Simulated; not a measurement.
Results at the PBE0-D4/def2-TZVP geometry: ideal-gas entropy at 298 K and 1 bar (rigid rotor, harmonic PBE0-D4/def2-TZVP) 237 J/(mol·K); zero-point energy (PBE0-D4/def2-TZVP) 120.0 kJ/mol; size of the dipole moment (ωB97M-V/def2-TZVPP) 0.00 D.

(1) Which molecule gave them?
A. `Nc1cccnc1`
B. `[Cl][Nb]([Cl])([Cl])[Cl]`•
C. `OF`
D. `[CH2][CH2]` (triplet)

## Answers

(1) D. The others give `OF`: 226, 37.3, 1.96; `Nc1cccnc1`: 314, 277.8, 3.20; `[Cl][Nb]([Cl])([Cl])[Cl]`•: 385, 13.1, 0.00.

Wall times of runs on species here: PBE0-D4/def2-TZVP vibrational analysis (4 runs), 3.3 s to 1.8 min each. They ran on 2 to 4 threads of AMD EPYC 7R13 or Arm Neoverse V1, plus one NVIDIA H100 GPU for 2 of the runs. Shared hosts and GPUs; development build.
